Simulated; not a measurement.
Reaction (cleavage of the B–Si bond): `ClB[SiH]1C[SiH2]1` + HBr → `ClBBr` + `C1[SiH2][SiH2]1`

Computed with an electronic-structure code on PBE0-D4/def2-TZVP structures; ΔE is electronic, products minus reactants. CCSD(T)/CBS is the MP2 limit (def2-TZVPP, def2-QZVPP) plus CCSD(T) − MP2 in def2-TZVPP, frozen cores. For Br outer-core shells are correlated without core-valence functions, which leaves a few kJ/mol of doubt a bond. Scalar relativity is left out up to krypton. One conformer a species, not always the lowest.

```json
{"species": "`ClB[SiH]1C[SiH2]1`", "CCSD(T)/CBS(def2) energy (Eh)": "-1104.37981"}
{"species": "HBr", "CCSD(T)/CBS(def2) energy (Eh)": "-2573.91920"}
{"species": "`ClBBr`", "CCSD(T)/CBS(def2) energy (Eh)": "-3058.55678"}
{"species": "`C1[SiH2][SiH2]1`", "CCSD(T)/CBS(def2) energy (Eh)": "-619.77066"}
```

Work out ΔE.

ΔE = (-3058.55678) + (-619.77066) − (-1104.37981) − (-2573.91920) = -0.02843 Eh = -17.8 kcal/mol.

Largest T1 diagnostic among the species: 0.015.

In def2-TZVPP, CCSD(T) changes the Hartree–Fock value by +5.2 kcal/mol (the triples alone add +0.9 kcal/mol) and MP2 changes it by +3.8 kcal/mol. From PBE to PBE0 (25 % exact exchange), in def2-TZVPP and without D4, ΔE moves by −1.3 kcal/mol.

Wall times of runs on species here (2 to 11 atoms): PBE0-D4/def2-TZVPP single point (4 runs), 0.5 to 4.8 s each on 2 to 4 threads; PBE0-D4/def2-TZVP vibrational analysis (3 runs), 3.5 to 73 s each on 2 threads. They ran on various AMD EPYC and Arm Neoverse processors (where recorded). Some hosts were shared, so the times are rough. The program was a development build.
